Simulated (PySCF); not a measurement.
PySCF input (M06-2X/def2-TZVPD):

```python
from pyscf import gto, scf, dft

mol = gto.M(
    atom='''
    Ge    0.62336813    1.08019113    0.18983970
    C    -0.39291352   -0.74283439   -0.11213957
    C    -0.62987351   -1.38702285    1.25183909
    C     0.50266225   -1.65389991   -0.94848295
    C    -1.73107671   -0.56676017   -0.82226645
    H     0.36974257    1.59372065   -1.33197103
    H    -0.69937607    1.84565374    0.74514246
    H    -1.11289486   -2.37558052    1.15654445
    H     0.31013044   -1.52742380    1.79375669
    H    -1.27678294   -0.76231171    1.87464685
    H     1.47569394   -1.80208370   -0.47073257
    H     0.68560082   -1.22473879   -1.93792700
    H     0.04652684   -2.64879313   -1.09601234
    H    -1.59624886   -0.10678876   -1.80361231
    H    -2.39665469    0.08182335   -0.24856155
    H    -2.24630831   -1.53648944   -0.96984472
    ''',
    basis='def2-tzvpd',
    charge=-1,
    spin=0,
    verbose=4,
)

mf = dft.RKS(mol, xc='m062x').density_fit(auxbasis='def2-universal-jkfit')
mf.grids.level = 4
mf.conv_tol = 1e-9
mf.max_cycle = 100
mf.max_memory = 1500
mf.kernel()
if not mf.converged:
    mf = mf.newton()
    mf.kernel(mf.make_rdm1())
mf.analyze()
```

Output:

```
PySCF version 2.14.0

[INPUT] verbose = 4
[INPUT] num. atoms = 16
[INPUT] num. electrons = 68
[INPUT] charge = -1
[INPUT] spin (= nelec alpha-beta = 2S) = 0
[INPUT] symmetry False subgroup None
[INPUT] Mole.unit = angstrom
[INPUT] Symbol           X                Y                Z      unit          X                Y                Z       unit  Magmom
[INPUT]  1 Ge     0.623368130000   1.080191130000   0.189839700000 AA    1.177995040482   2.041265397884   0.358745040570 Bohr   0.0
[INPUT]  2 C     -0.392913520000  -0.742834390000  -0.112139570000 AA   -0.742498943439  -1.403753553008  -0.211913075026 Bohr   0.0
[INPUT]  3 C     -0.629873510000  -1.387022850000   1.251839090000 AA   -1.190288427018  -2.621093315014   2.365633032125 Bohr   0.0
[INPUT]  4 C      0.502662250000  -1.653899910000  -0.948482950000 AA    0.949893985658  -3.125417867343  -1.792373009320 Bohr   0.0
[INPUT]  5 C     -1.731076710000  -0.566760170000  -0.822266450000 AA   -3.271260882513  -1.071021499612  -1.553858391918 Bohr   0.0
[INPUT]  6 H      0.369742570000   1.593720650000  -1.331971030000 AA    0.698712193893   3.011695547564  -2.517060452555 Bohr   0.0
[INPUT]  7 H     -0.699376070000   1.845653740000   0.745142460000 AA   -1.321629230375   3.487780089379   1.408115173185 Bohr   0.0
[INPUT]  8 H     -1.112894860000  -2.375580520000   1.156544450000 AA   -2.103066490836  -4.489196569652   2.185552261386 Bohr   0.0
[INPUT]  9 H      0.310130440000  -1.527423800000   1.793756690000 AA    0.586061594491  -2.886412658142   3.389708878206 Bohr   0.0
[INPUT] 10 H     -1.276782940000  -0.762311710000   1.874646850000 AA   -2.412770077117  -1.440560353449   3.542569126779 Bohr   0.0
[INPUT] 11 H      1.475693940000  -1.802083700000  -0.470732570000 AA    2.788657390280  -3.405444646543  -0.889555635213 Bohr   0.0
[INPUT] 12 H      0.685600820000  -1.224738790000  -1.937927000000 AA    1.295597780577  -2.314420887231  -3.662151279400 Bohr   0.0
[INPUT] 13 H      0.046526840000  -2.648793130000  -1.096012340000 AA    0.087922985041  -5.005493576329  -2.071163151744 Bohr   0.0
[INPUT] 14 H     -1.596248860000  -0.106788760000  -1.803612310000 AA   -3.016473172049  -0.201801509582  -3.408333300794 Bohr   0.0
[INPUT] 15 H     -2.396654690000   0.081823350000  -0.248561550000 AA   -4.529020979254   0.154623722094  -0.469713254597 Bohr   0.0
[INPUT] 16 H     -2.246308310000  -1.536489440000  -0.969844720000 AA   -4.244907497235  -2.903544234886  -1.832740904155 Bohr   0.0

nuclear repulsion = 352.588911886412
number of shells = 125
number of NR pGTOs = 435
number of NR cGTOs = 301
basis = def2-tzvpd
ecp = {}

******** <class 'pyscf.df.df_jk.DFRKS'> ********
method = DFRKS
initial guess = minao
damping factor = 0
level_shift factor = 0
DIIS = <class 'pyscf.scf.diis.CDIIS'>
diis_start_cycle = 1
diis_space = 8
diis_damp = 0
SCF conv_tol = 1e-09
SCF conv_tol_grad = None
SCF max_cycles = 100
direct_scf = False
XC library pyscf.dft.libxc version 7.1.2
    S. Lehtola, C. Steigemann, M. J. T. Oliveira, and M. A. L. Marques,  SoftwareX 7, 1–5 (2018)
XC functionals = m062x
    Y. Zhao and D. G. Truhlar,  Theor. Chem. Acc. 120, 215 (2008)
    Y. Zhao and D. G. Truhlar,  Theor. Chem. Acc. 120, 215 (2008)
radial grids:
    Treutler-Ahlrichs [JCP 102, 346 (1995); DOI:10.1063/1.469408] (M4) radial grids

becke partition: Becke, JCP 88, 2547 (1988); DOI:10.1063/1.454033
pruning grids: <function nwchem_prune>
grids dens level: 4
symmetrized grids: False
atomic radii adjust function: <function treutler_atomic_radii_adjust>
[...]
cycle= 10 E= -2236.02907879425  delta_E= -8.46e-10  |g|= 1.01e-05  |ddm|= 0.0027
  HOMO = -0.0434169236262036  LUMO = 0.124703173343757  gap/eV = 4.57478
Extra cycle  E= -2236.02907879432  delta_E= -7e-11  |g|= 7.3e-06  |ddm|= 0.000924
converged SCF energy = -2236.02907879432
**** SCF Summaries ****
Total Energy =                       -2236.029078794322231
Nuclear Repulsion Energy =             352.588911886411722
One-electron Energy =                -3822.451421687284437
Two-electron Energy =                 1233.833431006550882
Two-electron Coulomb Energy =         1338.851768866749353
DFT Exchange-Correlation Energy =     -105.018337860198372
HOMO-LUMO gap [eV] =                     4.574780856369441
**** MO energy ****
MO #1   energy= -400.768571165464  occ= 2
MO #2   energy= -50.2785919548775  occ= 2
MO #3   energy= -44.8021932938097  occ= 2
MO #4   energy= -44.8020868083455  occ= 2
MO #5   energy= -44.8013375999595  occ= 2
MO #6   energy= -10.3718875595998  occ= 2
MO #7   energy= -10.3718856504024  occ= 2
MO #8   energy= -10.3676187764288  occ= 2
MO #9   energy= -10.360894524268   occ= 2
MO #10  energy= -6.2460985054965   occ= 2
MO #11  energy= -4.40975971862094  occ= 2
MO #12  energy= -4.40948878215876  occ= 2
MO #13  energy= -4.40607270210714  occ= 2
MO #14  energy= -1.14745087813182  occ= 2
MO #15  energy= -1.14732244369586  occ= 2
MO #16  energy= -1.14395672047256  occ= 2
MO #17  energy= -1.14374987319842  occ= 2
MO #18  energy= -1.14191433232334  occ= 2
MO #19  energy= -0.737718085667346 occ= 2
MO #20  energy= -0.620910487578703 occ= 2
MO #21  energy= -0.617782562691954 occ= 2
MO #22  energy= -0.461561057079859 occ= 2
MO #23  energy= -0.38839817422447  occ= 2
MO #24  energy= -0.347150499514242 occ= 2
MO #25  energy= -0.345883647345741 occ= 2
MO #26  energy= -0.312915241613368 occ= 2
MO #27  energy= -0.298837501137919 occ= 2
MO #28  energy= -0.294726463132942 occ= 2
MO #29  energy= -0.27327548783376  occ= 2
MO #30  energy= -0.226653059051508 occ= 2
MO #31  energy= -0.22586010702168  occ= 2
MO #32  energy= -0.147695389601484 occ= 2
MO #33  energy= -0.120018371920917 occ= 2
MO #34  energy= -0.0434169236262036 occ= 2
MO #35  energy= 0.124703173343757  occ= 0
MO #36  energy= 0.15664938190357   occ= 0
MO #37  energy= 0.160279771639327  occ= 0
MO #38  energy= 0.183735662390828  occ= 0
MO #39  energy= 0.193401704854061  occ= 0
MO #40  energy= 0.209397717299178  occ= 0
MO #41  energy= 0.209697778818423  occ= 0
MO #42  energy= 0.213515544887813  occ= 0
MO #43  energy= 0.230560103085806  occ= 0
MO #44  energy= 0.239243816790784  occ= 0
MO #45  energy= 0.246406462295565  occ= 0
MO #46  energy= 0.25030968603156   occ= 0
MO #47  energy= 0.259176489353494  occ= 0
MO #48  energy= 0.261095961880563  occ= 0
MO #49  energy= 0.264783119017307  occ= 0
MO #50  energy= 0.26787757048645   occ= 0
MO #51  energy= 0.29145262241515   occ= 0
MO #52  energy= 0.30529200649246   occ= 0
MO #53  energy= 0.307254171838107  occ= 0
MO #54  energy= 0.307984215792571  occ= 0
MO #55  energy= 0.308347752024786  occ= 0
MO #56  energy= 0.318353854501756  occ= 0
MO #57  energy= 0.338431742129408  occ= 0
MO #58  energy= 0.342240717145323  occ= 0
MO #59  energy= 0.347874257333591  occ= 0
MO #60  energy= 0.350047392836102  occ= 0
MO #61  energy= 0.36346718549198   occ= 0
MO #62  energy= 0.369610532873981  occ= 0
MO #63  energy= 0.38437946931775   occ= 0
MO #64  energy= 0.391382068723555  occ= 0
MO #65  energy= 0.393181491889103  occ= 0
MO #66  energy= 0.398162089488154  occ= 0
MO #67  energy= 0.402905620101519  occ= 0
MO #68  energy= 0.403248774689914  occ= 0
MO #69  energy= 0.414491454235554  occ= 0
MO #70  energy= 0.417790197434042  occ= 0
MO #71  energy= 0.423712070852525  occ= 0
MO #72  energy= 0.426528467609815  occ= 0
MO #73  energy= 0.430859178632046  occ= 0
MO #74  energy= 0.435363603643602  occ= 0
MO #75  energy= 0.444016470564303  occ= 0
MO #76  energy= 0.444569312024614  occ= 0
MO #77  energy= 0.462055906768022  occ= 0
MO #78  energy= 0.462990505362414  occ= 0
MO #79  energy= 0.469083613269467  occ= 0
MO #80  energy= 0.472823067639039  occ= 0
MO #81  energy= 0.474745798449247  occ= 0
MO #82  energy= 0.483727882532364  occ= 0
MO #83  energy= 0.487637952488983  occ= 0
MO #84  energy= 0.493336335600169  occ= 0
MO #85  energy= 0.495329685638174  occ= 0
MO #86  energy= 0.504684548765498  occ= 0
MO #87  energy= 0.51984827581021   occ= 0
MO #88  energy= 0.522631822869859  occ= 0
MO #89  energy= 0.530144328775261  occ= 0
MO #90  energy= 0.544786697576372  occ= 0
MO #91  energy= 0.549711695188537  occ= 0
MO #92  energy= 0.55372986387888   occ= 0
MO #93  energy= 0.558241051053897  occ= 0
MO #94  energy= 0.564121291252679  occ= 0
MO #95  energy= 0.574996291022393  occ= 0
MO #96  energy= 0.575858673630106  occ= 0
MO #97  energy= 0.586054647522318  occ= 0
MO #98  energy= 0.586569294854606  occ= 0
MO #99  energy= 0.603621157255623  occ= 0
MO #100 energy= 0.604657940917195  occ= 0
MO #101 energy= 0.604890434001105  occ= 0
MO #102 energy= 0.611201615007316  occ= 0
MO #103 energy= 0.616684713358736  occ= 0
MO #104 energy= 0.624820440458448  occ= 0
MO #105 energy= 0.628067901407668  occ= 0
MO #106 energy= 0.642114244613348  occ= 0
MO #107 energy= 0.655661751109899  occ= 0
[...]
```

It need not be the lowest isomer of its formula. Whether it binds its extra electron was not tested at this geometry.
